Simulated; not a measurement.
Es3+, 96 electrons, occupied as [Rn] 5f9.75 7s0.25 (fractional occupations, a model configuration). All-electron calculation, scalar-relativistic Kohn-Sham, r2SCAN, spin-polarised, spherical densities, finite nucleus; open shells are filled with parallel spins first (spin-orbit coupling, left out, can overturn this in heavy ions); meta-GGA in the generalised Kohn-Sham scheme; Fermi nuclear charge, rms radius 5.85 fm (estimated from 0.836 A^(1/3) + 0.57 fm). Program: a radial shooting solver on a logarithmic mesh with Libxc functionals.

Local quantities along the radius. ELF = 1/(1 + alpha^2) is the electron localisation function; alpha = (tau - tau_W)/tau_unif compares the Pauli kinetic energy density with that of the uniform gas (summed over spins); s = |grad rho|/(2 (3 pi^2)^(1/3) rho^(4/3)) is the reduced gradient; -r V(r) is the screened charge that the Kohn-Sham potential of spin up presents (atomic units). tau is taken from the large components.

r (bohr),ELF,alpha,s,-r V(r)
0.0008062,1.000,0.01777,1.049,98.48
0.001101,1.000,0.02108,0.9069,98.26
0.001505,0.999,0.02608,0.8028,97.96
0.002056,0.999,0.03406,0.7319,97.56
0.002808,0.998,0.04773,0.6910,97.01
0.003836,0.995,0.07322,0.6784,96.28
0.005241,0.984,0.1259,0.6929,95.33
0.00716,0.943,0.2467,0.7297,94.08
0.009782,0.775,0.5381,0.7608,92.44
0.01336,0.452,1.101,0.6923,90.21
0.01826,0.341,1.391,0.4499,87.59
0.02494,0.545,0.9129,0.2852,84.28
0.03407,0.740,0.5921,0.3392,80.19
0.04655,0.648,0.7377,0.4613,75.15
0.0636,0.361,1.331,0.3884,69.11
0.08688,0.523,0.9542,0.1973,62.44
0.1187,0.698,0.6584,0.3384,54.91
0.1622,0.375,1.292,0.4162,46.55
0.2215,0.505,0.9905,0.1530,38.34
0.3026,0.707,0.6439,0.3596,30.30
0.4135,0.349,1.365,0.5344,22.89
0.5648,0.516,0.9692,0.2506,16.98
0.7717,0.595,0.8251,0.4252,11.87
1.054,0.438,1.132,0.5011,8.076
1.44,0.542,0.9187,0.6189,5.761
1.968,0.438,1.132,1.134,4.375
2.688,0.100,2.997,2.336,3.645
3.672,0.029,5.836,4.292,3.433
5.017,0.062,3.874,10.11,3.497
6.854,0.056,4.124,41.29,3.055

On this mesh the ELF has minima near r = 0.018, 0.064, 0.19, 0.49, 1.1 bohr, which separate the shells, and maxima near 0.034 (0.74), 0.12 (0.70), 0.30 (0.71), 0.66 (0.64), 1.4 (0.54).

Self-consistent cycle (total energy in hartree, residual of the potential): 1: -33763.02521, 2e+01; 2: -33790.65357, 1e+01; 3: -33796.64260, 2e+00; 4: -33796.63148, 1e+00; 5: -33796.84978, 3e-01; 6: -33796.92431, 7e-02; 7: -33796.92715, 5e-03; 8: -33796.92746, 2e-03; 9: -33796.92749, 3e-04; 10: -33796.92749, 3e-05; 11: -33796.92749, 2e-05; 12: -33796.92749, 6e-06.

Timing: the calculation behind this took 0.44 s of wall time on one thread of Arm Neoverse N1. The host was shared with other jobs.
